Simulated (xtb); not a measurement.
xtb input (GFN1-xTB):

```bash
xtb mol.xyz --gfn 1 --sp --chrg 0 --uhf 2
```
mol.xyz:
```
1

Pb     0.00000000     0.00000000     0.00000000
```

Output:

```
-----------------------------------------------------------
     |                   =====================                   |
     |                           x T B                           |
     |                   =====================                   |
     |                         S. Grimme                         |
     |          Mulliken Center for Theoretical Chemistry        |
     |                    University of Bonn                     |
      -----------------------------------------------------------

   xtb is free software: you can redistribute it and/or modify it under
   the terms of the GNU Lesser General Public License as published by
   the Free Software Foundation, either version 3 of the License, or
   (at your option) any later version.

   xtb is distributed in the hope that it will be useful,
   but WITHOUT ANY WARRANTY; without even the implied warranty of
   MERCHANTABILITY or FITNESS FOR A PARTICULAR PURPOSE.  See the
   GNU Lesser General Public License for more details.

   Cite this work as:
   * C. Bannwarth, E. Caldeweyher, S. Ehlert, A. Hansen, P. Pracht,
     J. Seibert, S. Spicher, S. Grimme, WIREs Comput. Mol. Sci., 2020, 11,
     e01493. DOI: 10.1002/wcms.1493

   for GFN2-xTB:
   * C. Bannwarth, S. Ehlert and S. Grimme., J. Chem. Theory Comput., 2019,
     15, 1652-1671. DOI: 10.1021/acs.jctc.8b01176
   for GFN1-xTB:
   * S. Grimme, C. Bannwarth, P. Shushkov, J. Chem. Theory Comput., 2017,
     13, 1989-2009. DOI: 10.1021/acs.jctc.7b00118
   for GFN0-xTB:
   * P. Pracht, E. Caldeweyher, S. Ehlert, S. Grimme, ChemRxiv, 2019, preprint.
     DOI: 10.26434/chemrxiv.8326202.v1
   for GFN-FF:
   * S. Spicher and S. Grimme, Angew. Chem. Int. Ed., 2020, 59, 15665-15673.
     DOI: 10.1002/anie.202004239

   for ALPB and GBSA implicit solvation:
   * S. Ehlert, M. Stahn, S. Spicher, S. Grimme, J. Chem. Theory Comput.,
     2021, 17, 4250-4261. DOI: 10.1021/acs.jctc.1c00471

   for ddCOSMO and CPCM-X implicit solvation:
   * M. Stahn, S. Ehlert, S. Grimme, J. Phys. Chem. A,
     2023, XX, XXXX-XXXX. DOI: 10.1021/acs.jpca.3c04382

   for DFT-D4:
   * E. Caldeweyher, C. Bannwarth and S. Grimme, J. Chem. Phys., 2017,
     147, 034112. DOI: 10.1063/1.4993215
   * E. Caldeweyher, S. Ehlert, A. Hansen, H. Neugebauer, S. Spicher,
     C. Bannwarth and S. Grimme, J. Chem. Phys., 2019, 150, 154122.
     DOI: 10.1063/1.5090222
   * E. Caldeweyher, J.-M. Mewes, S. Ehlert and S. Grimme, Phys. Chem. Chem. Phys.
     2020, 22, 8499-8512. DOI: 10.1039/D0CP00502A

   for sTDA-xTB:
   * S. Grimme and C. Bannwarth, J. Chem. Phys., 2016, 145, 054103.
     DOI: 10.1063/1.4959605

   in the mass-spec context:
   * V. Asgeirsson, C. Bauer and S. Grimme, Chem. Sci., 2017, 8, 4879.
     DOI: 10.1039/c7sc00601b
   * J. Koopman and S. Grimme, ACS Omega 2019, 4, 12, 15120-15133.
     DOI: 10.1021/acsomega.9b02011

   for metadynamics refer to:
   * S. Grimme, J. Chem. Theory Comput., 2019, 155, 2847-2862
     DOI: 10.1021/acs.jctc.9b00143

   for SPH calculations refer to:
   * S. Spicher and S. Grimme, J. Chem. Theory Comput., 2021, 17, 1701-1714
     DOI: 10.1021/acs.jctc.0c01306

   for ONIOM refer to:
   * C. Plett, A. Katbashev, S. Ehlert, S. Grimme, M. Bursch,
     Phys. Chem. Chem. Phys., 2023, 25, 17860-17868. DOI: 10.1039/D3CP02178E

   for DIPRO refer to:
   * J. Kohn, N. Gildemeister, S. Grimme, D. Fazzi, A. Hansen,
     J. Chem. Phys., 2023, just accepted.

   for PTB refer to:
   * S. Grimme, M. Mueller, A. Hansen, J. Chem. Phys., 2023, 158, 124111.
     DOI: 10.1063/5.0137838

   with help from (in alphabetical order)
   P. Atkinson, C. Bannwarth, F. Bohle, G. Brandenburg, E. Caldeweyher
   M. Checinski, S. Dohm, S. Ehlert, S. Ehrlich, I. Gerasimov, C. Hölzer
   A. Katbashev, J. Kohn, J. Koopman, C. Lavigne, S. Lehtola, F. März, M. Müller,
   F. Musil, H. Neugebauer, J. Pisarek, C. Plett, P. Pracht, F. Pultar,
   J. Seibert, P. Shushkov, S. Spicher, M. Stahn, M. Steiner, T. Strunk,
   J. Stückrath, T. Rose, and J. Unsleber

   ID    Z sym.   atoms
    1   82 Pb     1

           -------------------------------------------------
          |                Calculation Setup                |
           -------------------------------------------------

           -------------------------------------------------
          |                 G F N 1 - x T B                 |
           -------------------------------------------------

        Reference                      10.1021/acs.jctc.7b00118
      * Hamiltonian:
        H0-scaling (s, p, d)           1.850000    2.250000    2.000000
        zeta-weighting                 0.000000
      * Dispersion:
        s8                             2.400000
        a1                             0.630000
        a2                             5.000000
        s9                             0.000000
      * Repulsion:
        kExp                           1.500000
        rExp                           1.000000
      * Coulomb:
        alpha                          2.000000
        third order                    atomic
        anisotropic                    false
      * Halogen bond correction:
        rad-scale                      1.300000
        damping                        0.440000

          ...................................................
          :                      SETUP                      :
          :.................................................:
          :  # basis functions                   4          :
          :  # atomic orbitals                   4          :
          :  # shells                            2          :
          :  # electrons                         4          :
          :  # halogen bonds                     0          :
          :  max. iterations                   250          :
          :  Hamiltonian                  GFN1-xTB          :
          :  restarted?                      false          :
          :  GBSA solvation                  false          :
          :  PC potential                    false          :
          :  electronic temp.          300.0000000     K    :
          :  accuracy                    1.0000000          :
          :  -> integral cutoff          0.2500000E+02      :
          :  -> integral neglect         0.1000000E-07      :
          :  -> SCF convergence          0.1000000E-05 Eh   :
          :  -> wf. convergence          0.2000000E-04 e    :
          :  Broyden damping             0.4000000          :
          :  net charge                          0          :
          :  unpaired electrons                  2          :
          ...................................................

 iter      E             dE          RMSdq      gap      omega  full diag
   1     -1.4971382 -0.149714E+01  0.711E-14    0.00       0.0  T
   2     -1.4971382  0.000000E+00  0.568E-14    0.00       0.0  T
   3     -1.4971382  0.000000E+00  0.438E-14    0.00       0.0  T

   *** convergence criteria satisfied after 3 iterations ***

         #    Occupation            Energy/Eh            Energy/eV
      -------------------------------------------------------------
         1        2.0000           -0.5327305             -14.4963
         2        0.6667           -0.2149315              -5.8486
         3        0.6667           -0.2149315              -5.8486 (HOMO)
         4        0.6667           -0.2149315              -5.8486 (LUMO)
      -------------------------------------------------------------
                  HL-Gap            0.0000000 Eh            0.0000 eV
             Fermi-level           -0.2940520 Eh           -8.0016 eV

 transition dipole moment (au) for excitation:           2           3
     X       Y       Z
   0.0000   0.0000   0.0000  total (au/Debye):    0.000   0.000
Note: The following floating-point exceptions are signalling: IEEE_DENORMAL
normal termination of xtb
 dE (eV)             :    0.000
 oscillator strength :  0.00000E+00

 SCC (total)                   0 d,  0 h,  0 min,  0.001 sec
 SCC setup                      ...        0 min,  0.000 sec (  6.966%)
 Dispersion                     ...        0 min,  0.000 sec (  6.927%)
 classical contributions        ...        0 min,  0.000 sec (  0.455%)
 integral evaluation            ...        0 min,  0.000 sec (  9.094%)
 iterations                     ...        0 min,  0.001 sec ( 52.634%)
 molecular gradient             ...        0 min,  0.000 sec (  1.876%)
 printout                       ...        0 min,  0.000 sec ( 21.243%)

         :::::::::::::::::::::::::::::::::::::::::::::::::::::
         ::                     SUMMARY                     ::
         :::::::::::::::::::::::::::::::::::::::::::::::::::::
         :: total energy              -1.497138178335 Eh    ::
         :: gradient norm              0.000000000000 Eh/a0 ::
         :: HOMO-LUMO gap              0.000000000000 eV    ::
         ::.................................................::
         :: SCC energy                -1.497138178335 Eh    ::
         :: -> electrostatic           0.000000000000 Eh    ::
         :: repulsion energy           0.000000000000 Eh    ::
         :: dispersion energy          0.000000000000 Eh    ::
         :: halogen bond corr.         0.000000000000 Eh    ::
         :: add. restraining           0.000000000000 Eh    ::
         :: total charge               0.000000000000 e     ::
         :::::::::::::::::::::::::::::::::::::::::::::::::::::

           -------------------------------------------------
          |                Property Printout                |
           -------------------------------------------------

    * Orbital Energies and Occupations

         #    Occupation            Energy/Eh            Energy/eV
      -------------------------------------------------------------
         1        2.0000           -0.5327305             -14.4963
         2        0.6667           -0.2149315              -5.8486
         3        0.6667           -0.2149315              -5.8486 (HOMO)
         4        0.6667           -0.2149315              -5.8486 (LUMO)
      -------------------------------------------------------------
                  HL-Gap            0.0000000 Eh            0.0000 eV
             Fermi-level           -0.2940520 Eh           -8.0016 eV

  Mulliken/CM5 charges         n(s)   n(p)   n(d)
     1Pb    0.00000  0.00000   2.000  2.000  0.000

Wiberg/Mayer (AO) data.
largest (>0.10) Wiberg bond orders for each atom

 ---------------------------------------------------------------------------
     #   Z sym  total        # sym  WBO       # sym  WBO       # sym  WBO
 ---------------------------------------------------------------------------
     1  82 Pb   0.000
 ---------------------------------------------------------------------------

 dipole moment from electron density (au)
     X       Y       Z
   0.0000   0.0000   0.0000  total (Debye):    0.000

           -------------------------------------------------
          | TOTAL ENERGY               -1.497138178335 Eh   |
          | GRADIENT NORM               0.000000000000 Eh/α |
          | HOMO-LUMO GAP               0.000000000000 eV   |
           -------------------------------------------------

------------------------------------------------------------------------
------------------------------------------------------------------------
 total:
 SCF:
```
